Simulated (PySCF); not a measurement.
An element was calculated at r2SCAN (PySCF 2.14, spin-free X2C, a triple-zeta basis, no spin-orbit coupling), in the ground configurations that NIST lists.

* electron affinity: 3.064 eV
* first ionisation energy: 9.927 eV
* second ionisation energy: 17.661 eV
* third ionisation energy: 28.884 eV

**Question.** Which element is it?

**Answer.** Astatine (At, Z = 85), in aug-cc-pVTZ-DK3. NIST lists 9.318, 17.88 ± 0.02, 26.58 ± 0.05 eV for these ionisation energies.
